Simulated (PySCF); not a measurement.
Species: C5H9OSi (doublet state).
Geometry (GFN2-xTB, Å), atoms numbered from 1 in this order:
```xyz
16
C5H9OSi angstrom
Si     2.5687    0.8105   -0.4022
O      1.0870    0.9153    0.2302
C      0.1831   -0.0954    0.6426
C     -1.1261    0.4788    1.0343
C     -2.2164   -0.0567    0.1888
C     -1.4967   -1.0181   -0.7093
C     -0.1975   -1.0485   -0.4591
H      2.9072    2.2235   -0.4483
H      2.5690    0.1798   -1.7268
H      3.4646    0.0279    0.4591
H      0.6748   -0.6325    1.4758
H     -1.2310    1.2911    1.7249
H     -2.9942   -0.5586    0.7792
H     -2.7319    0.7247   -0.3853
H     -2.0167   -1.5956   -1.4538
H      0.5485   -1.6372   -0.9615
```

The hyperfine couplings belong to this conformer and change with its torsions.

Identity: `C1C=C[C@@H](O[SiH3])[CH]1` [radical].

Computed, not measured: PySCF 2.14.0, UKS B3LYP, pcH-1 on C H O Si, non-relativistic, mean-field spin-orbit, GIAO. The structure is a single GFN2-xTB conformer in the gas phase; no vibrational or solvent corrections. The geometry wasn't refined by DFT: couplings that depend on bond lengths, twists or pyramidal angles can differ widely from those at the functional's own minimum. Stability of the SCF solution: not tested.

Largest spin populations (Mulliken): C4 (+1.03) and C5 (-0.08). No atom but C4 exceeds +0.15. The angles at C4 add up to 359.3°, so it is planar; its axial dipolar tensor and the negative coupling of its proton fit spin in a p orbital normal to that plane.

Task: Find Q in a(H) = Q·ρ(C) for the protons on the planar carbons that carry spin.

Result: 
```
  H   C    ρ(C)  a(H) (G)  a/ρ (G)
H12  C4  +1.027    -22.48    -21.9
```

One proton gives one ratio, Q = -21.9 G, and no test of linearity. In every row coupling and population have opposite signs.

Task: List the C–H protons on four-coordinate carbons next to a three-coordinate spin centre, with their couplings and θ (C–H bond against the normal to the plane of the centre's neighbours, projected along the bond that joins the two).

Result: 
| β H | on | centre | θ (°) | cos²θ | a (G) |
| --- | --- | --- | --- | --- | --- |
| H11 | C3 | C4 | 27 | 0.79 | +29.68 |
| H13 | C5 | C4 | 28 | 0.78 | +35.14 |
| H14 | C5 | C4 | 32 | 0.71 | +34.28 |

Couplings in gauss use g_iso = 2.0025.

The PySCF run behind this (16 atoms in its input) needed 75 s on one thread of Arm Neoverse V1, with a peak memory of 1 GiB. The host was shared with other jobs, which can slow a run.
